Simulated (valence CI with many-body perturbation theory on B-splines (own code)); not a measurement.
## Bk LIX: key properties

Calculated by relativistic CI+MBPT: three valence electrons over a frozen Dirac-Fock core [Kr], radial functions for each j: 7 s, 7 p, 8 d, 6 f, 4 g, 1 h, with the one-electron correlation potential Σ1 (screened to all orders), the two-electron term Σ2, the three-electron term Σ3, Breit, model QED; selected single and double excitations, second order for the rest, scaled by the run's own slope (own B-spline code, finite nucleus).

No measured spectrum was set against this ion. As an estimate, large intervals hold to a few tenths of a per cent, small ones and those within an open d or f shell to about a per cent. Excitations out of the core, of the other parity, are not computed and may begin above about 199 eV (a cautious bound); beyond it only levels of the ground parity were kept, without lifetimes.

Levels are named by their leading jj configuration (3d3/2^4 stands for four electrons in 3d with j = 3/2), which in mixed levels can hold well under half, so a name can repeat and another be missing.

Rates and lifetimes use the calculated energies. Strong lines usually hold to 10 to 20 %, long lifetimes can be off by a factor of two.

**Question.** What is the ground level?

**Answer.** (4d3/2^3) J=3/2, composition 42 % 4d3 2D + 39 % 4d3 4F + 13 % 4d3 2P, g = 0.754.

**Question.** How well does LS coupling describe the low levels?

**Answer.** Among the lowest 19 levels the leading LS term, summed over configurations, holds 57 % on average. For single configurations the figures are 57 % in LS and 99 % in jj coupling. Terms mix most in the J = 3/2 level at 608460 cm⁻¹, where the leading one holds 38 %.

**Question.** What is the ionisation energy?

**Answer.** 3711.5 eV; NIST lists 3709 ± 6 eV (theoretical).

Timing: the calculation behind this took 37 s of wall time on one thread of Intel Xeon at 2.3 GHz. The host was shared with other jobs.
